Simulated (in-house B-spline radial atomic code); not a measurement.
Whole-atom quantities along the 14-electron series, configuration [Ne] 3s2 3p2. Computed with an all-electron radial atomic-structure program (B-spline basis): non-relativistic Hartree-Fock, average of the configuration, point nuclei.

For ions that NIST doesn't list, the configuration is carried over from the isoelectronic series.

This level leaves out relativity, spin-orbit splitting included, which matters for heavy ions.

| ion | Z | E/Z² (Eh) | Σ<r²> (bohr²) | n(0)/Z³ (bohr⁻³) | Lamb diamagnetic shielding (ppm) | repulsion over attraction |
| --- | --- | --- | --- | --- | --- | --- |
| Ac75+ | 89 | -2.0827 | 0.15333 | 0.7211 | 6794.71 | 0.031548 |
| Th76+ | 90 | -2.0842 | 0.14967 | 0.7213 | 6873.61 | 0.031206 |
| Pa77+ | 91 | -2.0857 | 0.14615 | 0.72149 | 6952.5 | 0.030871 |
| U78+ | 92 | -2.0871 | 0.14274 | 0.72168 | 7031.39 | 0.030543 |
| Np79+ | 93 | -2.0885 | 0.13946 | 0.72187 | 7110.28 | 0.030222 |
| Pu80+ | 94 | -2.0899 | 0.13629 | 0.72206 | 7189.17 | 0.029908 |
| Am81+ | 95 | -2.0913 | 0.13322 | 0.72224 | 7268.06 | 0.0296 |
| Cm82+ | 96 | ? | ? | ? | ? | ? |
| Bk83+ | 97 | -2.0939 | 0.12739 | 0.72259 | 7425.85 | 0.029003 |
| Cf84+ | 98 | -2.0952 | 0.12462 | 0.72276 | 7504.74 | 0.028714 |
| Es85+ | 99 | -2.0964 | 0.12194 | 0.72292 | 7583.63 | 0.02843 |
| Fm86+ | 100 | -2.0976 | 0.11934 | 0.72309 | 7662.52 | 0.028152 |
| Md87+ | 101 | -2.0988 | 0.11683 | 0.72325 | 7741.41 | 0.027879 |
| No88+ | 102 | -2.1 | 0.11439 | 0.7234 | 7820.31 | 0.027611 |
| Lr89+ | 103 | -2.1012 | 0.11203 | 0.72356 | 7899.2 | 0.027348 |
| Rf90+ | 104 | -2.1023 | 0.10974 | 0.72371 | 7978.09 | 0.027091 |
| Db91+ | 105 | -2.1034 | 0.10752 | 0.72386 | 8056.98 | 0.026838 |
| Sg92+ | 106 | -2.1045 | 0.10537 | 0.724 | 8135.87 | 0.02659 |
| Bh93+ | 107 | -2.1056 | 0.10328 | 0.72415 | 8214.76 | 0.026346 |
| Hs94+ | 108 | -2.1067 | 0.10126 | 0.72429 | 8293.65 | 0.026107 |
| Mt95+ | 109 | ? | ? | ? | ? | ? |
| Ds96+ | 110 | -2.1087 | 0.09738 | 0.72456 | 8451.44 | 0.025641 |
| Rg97+ | 111 | -2.1097 | 0.095525 | 0.72469 | 8530.33 | 0.025414 |
| Cn98+ | 112 | ? | ? | ? | ? | ? |
| Fl100+ | 114 | -2.1126 | 0.090265 | 0.72508 | 8767 | 0.024758 |
| Mc101+ | 115 | -2.1135 | 0.088608 | 0.7252 | 8845.89 | 0.024546 |
| Lv102+ | 116 | -2.1145 | 0.086996 | 0.72532 | 8924.78 | 0.024338 |
| Ts103+ | 117 | -2.1154 | 0.085428 | 0.72545 | 9003.68 | 0.024134 |
| Og104+ | 118 | -2.1162 | 0.083902 | 0.72556 | 9082.57 | 0.023933 |

Q: Fill in the row of Cm82+.

A: E/Z² (Eh): -2.0926; Σ<r²> (bohr²): 0.13026; n(0)/Z³ (bohr⁻³): 0.72241; Lamb diamagnetic shielding (ppm): 7346.96; repulsion over attraction: 0.029299.

Q: Fill in the row of Mt95+.

A: E/Z² (Eh): -2.1077; Σ<r²> (bohr²): 0.099291; n(0)/Z³ (bohr⁻³): 0.72442; Lamb diamagnetic shielding (ppm): 8372.55; repulsion over attraction: 0.025872.

Q: Fill in the row of Cn98+.

A: E/Z² (Eh): -2.1107; Σ<r²> (bohr²): 0.093721; n(0)/Z³ (bohr⁻³): 0.72482; Lamb diamagnetic shielding (ppm): 8609.22; repulsion over attraction: 0.025192.

Q: With what power of Z does the column «Σ<r²> (bohr²)» change over this range?

A: A fit of the logarithm of its size against log Z from Z = 89 to 118 has slope -2.14. Unscreened non-relativistic hydrogenic orbitals would give -2.

Time and hardware: 29 timed runs behind this needed 0.02 to 0.04 s of wall time each (median 0.03 s), on one thread (processor not recorded).
